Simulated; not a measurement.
Stepwise reaction of `CC1=CC(C(F)(F)F)=[O+][Ti-]([F])([F])([F])[O]1` with water, as a gas-phase model of exchange steps in deposition or etching. ΔE in kJ/mol.

Computed with an electronic-structure code on PBE0-D4/def2-TZVP structures; ΔE is electronic, products minus reactants. CBS: MP2 limit from def2 TZ/QZ plus the TZ coupled-cluster correction, frozen cores. This one scheme is used for every species. Functionals use def2-TZVPP. B3LYP here is the variant with VWN-RPA as its local correlation; programs differ in this. For Ti outer-core shells are correlated without core-valence functions, which leaves a few kJ/mol of doubt a bond. Scalar relativity is left out up to krypton. Each species was taken in one conformer, which may not be the lowest.

```csv
step,reaction,PBE-D4,B3LYP-D4,ωB97M-V,CCSD(T)/CBS
2,`CC1=CC(C(F)(F)F)=[O+][Ti-]([OH])([F])([F])[O]1` + H₂O → `CC1=CC(C(F)(F)F)=[O+][Ti-]([OH])([OH])([F])[O]1` + H–F,47.8,47.8,49.6,42.6
3,`CC1=CC(C(F)(F)F)=[O+][Ti-]([OH])([OH])([F])[O]1` + H₂O → `CC1=CC(C(F)(F)F)=[O+][Ti-]([OH])([OH])([OH])[O]1` + H–F,51.5,49.4,50.2,42.3
```

(1) Give the row of step 1, `CC1=CC(C(F)(F)F)=[O+][Ti-]([F])([F])([F])[O]1` + H₂O → `CC1=CC(C(F)(F)F)=[O+][Ti-]([OH])([F])([F])[O]1` + H–F. (Estimate.)

(2) By hand: ΔE of the 3 steps together at CCSD(T)/CBS.

## Answers

(1) The program gave:
```tsv
step	reaction	PBE-D4	B3LYP-D4	ωB97M-V	CCSD(T)/CBS
1	`CC1=CC(C(F)(F)F)=[O+][Ti-]([F])([F])([F])[O]1` + H₂O → `CC1=CC(C(F)(F)F)=[O+][Ti-]([OH])([F])([F])[O]1` + H–F	47.3	45.4	46.4	39.5
```

(2) (39.5) + (42.6) + (42.3) = 124.4 kJ/mol, or 41.5 kJ/mol a step.

In ΔE the steps differ by no more than 3.1 kJ/mol. All are uphill at CCSD(T)/CBS. PBE-D4 differs from CCSD(T)/CBS by 5.2 to 9.2 kJ/mol a step. Isolated molecules leave out the surface, adducts and barriers. Largest T1 diagnostic: 0.021.

Wall-clock times of runs on species here (2 to 21 atoms): PBE0-D4/def2-TZVP vibrational analysis (2 runs), 0.8 to 1.2 s each on 2 threads; CCSD(T)/def2-TZVPP single point (6 runs), 0.25 s to 1.9 min each on 2 to 11 threads, plus one NVIDIA H100 GPU for 4 of the runs. The processor was AMD EPYC 7R13 (where recorded). Some hosts were shared with other jobs. The program was a development build.
